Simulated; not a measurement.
A set of 12 reactions (group exchange), with CCSD(T)/CBS values in kJ/mol:

| reaction | ΔE |
| --- | --- |
| `C[O][Al]([OH])[Br]` + `CCl` → `C[O][Al]([OH])[CH2]Cl` + HBr | 165.6 |
| `C[O][AlH][F]` + `OBS` → `C[O][AlH][BH]S` + `OF` | 757.7 |
| `C=CB(C)BCl` + `C=N` → `C=CB(C)C=N` + `BCl` | -22.6 |
| `O[SiH2][SiH](O)F` + `C=C` → `C=C[SiH](O)[SiH2]O` + H–F | 146.3 |
| `[InH2][I]` + `C=CC(C)C` → `C=[CH][InH2]` + `CC(C)I` | 177.7 |
| `C/C(Cl)=[CH]\[AlH2]` + `[OH][InH][Cl]` → `[AlH2][InH][Cl]` + `C/C(Cl)=C\O` | 81.0 |
| `C[Se][InH2]` + `C#C` → `C#C[Se]C` + `[InH3]` | 154.3 |
| `C=CB(C)BCl` + `[F][GaH2]` → `C=C[B](C)[GaH][F]` + `BCl` | -6.3 |
| `O[Si](O)(O)[TeH]` + `C/C=N/CF` → `C/C=N\C[TeH]` + `O[Si](O)(O)F` | -138.9 |
| `CCS[Si](O)(O)O` + `C[O][Ti]([O]C)([O]C)[O]C` → `C[O][Ti]([O]C)([O]C)[O][Si](O)(O)O` + `CCSC` | -130.8 |
| `[Cl][Ga]([Br])[Br]` + `OC(O)I` → `[Cl][GaH][Br]` + `OC(O)(Br)I` | 182.3 |
| `[CH3][Ge]([OH])([OH])[OH]` + SiH₄ → `[OH][Ge]([OH])([OH])[SiH3]` + CH₄ | -13.8 |

Program: an electronic-structure code. Geometries: PBE0-D4/def2-TZVP. ΔE: electronic, gas phase. CCSD(T)/CBS is the MP2 limit (def2-TZVPP, def2-QZVPP) plus CCSD(T) − MP2 in def2-TZVPP, frozen cores. This one scheme is used for every species. Double bonds are as drawn, so ΔE can hold a change between cis and trans. Functionals use def2-TZVPP. B3LYP here is the variant with VWN-RPA as its local correlation; programs differ in this. def2 core potentials past Kr. For Br, Ga, Ge, I, In, Se, Te, Ti outer-core shells are correlated without core-valence functions, which leaves a few kJ/mol of doubt a bond. Scalar relativity is left out up to krypton. One conformer a species, not always the lowest.

(1) Give the mean, mean absolute and largest difference (level minus CCSD(T)/CBS, kJ/mol) for: PBE-D4, r2SCAN-D4, B3LYP-D4, ωB97X-V, ωB97M-V, B2PLYP, PBE, B3LYP, CCSD(T)/def2-TZVPP, HF/def2-QZVPP, MP2/def2-QZVPP, HF/CBS(def2), MP2/CBS(def2), CCSD/CBS(def2). (An estimate is asked.)

The largest T1 diagnostic in the set is 0.021, for `C[O][Ti]([O]C)([O]C)[O]C` (customary mark 0.02).

CCSD(T)/CBS is a level of theory with its own doubt, and the functionals carry their triple-zeta basis error, so these figures describe this set and don't rank the functionals.

Answers

(1) Computed: 
```tsv
level	mean	mean absolute	largest
PBE-D4	-6.9	16.3	-53.8
r2SCAN-D4	0.1	7.5	-14.8
B3LYP-D4	-2.1	7.2	-18.2
ωB97X-V	-0.1	8.1	19.4
ωB97M-V	-0.4	6.1	14.1
B2PLYP	1.6	4.6	11.3
PBE	-5.2	15.3	-49.7
B3LYP	0.6	8.5	16.8
CCSD(T)/def2-TZVPP	-2.0	4.0	-12.1
HF/def2-QZVPP	13.2	18.3	45.9
MP2/def2-QZVPP	2.8	6.3	35.0
HF/CBS(def2)	13.2	18.4	46.6
MP2/CBS(def2)	3.5	6.3	37.2
CCSD/CBS(def2)	2.2	3.4	10.3
```

Wall-clock times of runs on species here (2 to 24 atoms): PBE-D4/def2-TZVPP single point (46 runs), 0.2 to 17 s each on 2 to 11 threads, plus one NVIDIA H100 GPU for 6 of the runs; B97M-V/def2-TZVPP single point (35 runs), 0.45 to 33 s each on 2 to 4 threads, plus one NVIDIA H100 GPU for 2 of the runs; wB97M-V/def2-TZVPP single point (46 runs), 0.55 to 41 s each on 2 to 11 threads, plus one NVIDIA H100 GPU for 6 of the runs; PBE0-D4/def2-TZVP vibrational analysis (34 runs), 1.2 s to 7.5 min each on 2 to 4 threads, plus one NVIDIA H100 GPU for 2 of the runs. They ran on various AMD EPYC, Arm Neoverse and Intel Xeon processors (where recorded). Some hosts and some GPUs were shared, and the program was a development build.
